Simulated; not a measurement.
Np IV, 90 electrons, occupied as [Rn] 5f4.

Calculated with a radial shooting solver on a logarithmic mesh with Libxc functionals: non-relativistic Kohn-Sham, SCAN, spin-polarised, spherical densities, point nucleus; open shells are filled with parallel spins first (spin-orbit coupling, left out, can overturn this in heavy ions); meta-GGA in the generalised Kohn-Sham scheme; relativity is left out, which matters for an element this heavy.

Energy parts (eV):
| part | energy |
|---|---|
| total | -716638.72 |
| kinetic | 716497.97 |
| electron-nucleus | -1697806.13 |
| Hartree | 276752.30 |
| exchange-correlation | -12082.87 |

Orbitals (lengths in bohr, moments of r in powers of bohr):
orbital  occ.  eigenvalue (eV)   <1/r>
1s up       1        -102859.2   92.44
1s down     1        -102859.3   92.44
2s up       1        -17919.93   21.95
2s down     1        -17919.85   21.95
2p up       3        -17339.56   21.98
2p down     3        -17339.52   21.98
3s up       1        -4561.527   8.656
3s down     1        -4561.083   8.656
3p up       3        -4274.913   8.607
3p down     3        -4274.475   8.608
3d up       5        -3740.712   8.552
3d down     5        -3740.310   8.552
4s up       1        -1181.304   3.932
4s down     1        -1181.113   3.931
4p up       3        -1047.825   3.849
4p down     3        -1047.590   3.849
4d up       5        -800.2561   3.696
4d down     5        -799.9181   3.695
4f up       7        -459.7481   3.461
4f down     7        -459.1777   3.461
5s up       1        -278.4599   1.818
5s down     1        -276.1523   1.823
5p up       3        -226.5092   1.729
5p down     3        -223.9805   1.734
5d up       5        -135.9643   1.531
5d down     5        -132.9808   1.536
5f up       4         -34.4454   1.073
6s up       1         -60.2807  0.7874
6s down     1         -58.8667  0.7725
6p up       3         -45.4458  0.7048
6p down     3         -44.1930  0.6922

The highest occupied level is 5f up at -34.445 eV. For comparison, the ionisation energy in NIST's Atomic Spectra Database is 33.8 eV (semi-empirical). In exact Kohn-Sham theory the highest level is minus the ionisation energy, but local and semilocal functionals leave it too shallow, through self-interaction and a potential that decays too fast; potentials with the right tail come closer. The density falls to 0.001 e/bohr^3 at r = 3.59 bohr. The electron density at the nucleus is 5.808e+05 e/bohr^3. Summed over all electrons, <r^2> = 54.13 bohr^2, which gives a Langevin (diamagnetic) susceptibility term of -42.9 x 10^-6 cm^3/mol.

Empty levels of this run are not shown, since the potential may be unsettled where no density lies.

Cost: the calculation behind this took 0.31 s (wall time) on one thread (processor not recorded).
